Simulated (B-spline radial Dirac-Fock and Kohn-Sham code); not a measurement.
The Sg atom: differential elastic cross section for electrons at 344 eV

The computed values come from an atomic code on a B-spline grid: relativistic (Dirac) partial waves in the static field of the Dirac-Fock atom with Furness-McCarthy exchange, without polarisation or absorption potentials.

```csv
θ (°),dσ/dΩ (a₀²/sr),Sherman function
0,127,0.000
0.5,126,0.000
1,125,0.000
2,119,-0.001
4,98.4,-0.002
8,47.7,-0.007
12,15.4,-0.022
16,3.69,-0.070
24,2.29,0.031
32,2.83,0.107
45,0.292,0.467
60,0.705,-0.284
75,0.675,-0.155
90,0.0742,0.727
105,0.185,0.142
120,0.101,-0.489
135,0.424,-0.114
150,0.0519,-0.063
165,0.628,0.021
180,1.73,0.000
```

Q: What integrated cross sections go with this distribution?

A: The total elastic cross section is 14.5 a₀², the first transport cross section 4.10 a₀² and the second, weighted with (3/2) sin²θ, 5.22 a₀². The mean deflection is ⟨1 − cos θ⟩ = 0.283, and 9.5 % of the collisions scatter beyond 90°.

On this grid of angles the cross section has minima near 24°, 45°, 90°, 120°, 150°, from interference among the few low partial waves with large phase shifts.
